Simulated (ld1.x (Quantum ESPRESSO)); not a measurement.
**Building the TM potential for Ti (PBE, scalar-relativistic).**

Ti, norm-conserving Troullier–Martins (Kleinman–Bylander form), made with ld1.x (Quantum ESPRESSO) 7.5 (PBE, scalar-relativistic). Core [Ar], reference 3d2 4s2 4p0. Waves: 4s (bound): rc 2.10 bohr; 4p (bound, empty): rc 3.00 bohr; 3d (bound): rc 1.25 bohr. Local part: all-electron potential smoothed inside 2.35 bohr (lloc = -2). Core correction: none.

Problem. Does the generator finish with these settings?

Solution. No. ld1.x (Quantum ESPRESSO) 7.5 stopped with "run_pseudo: Errors in PS-KS equation": the pseudo-atom solver did not find the valence states with the expected number of nodes, which is the usual sign of a ghost state.

Run time: the calculation behind this lasted 0.43 s of wall time on one thread (processor not recorded).
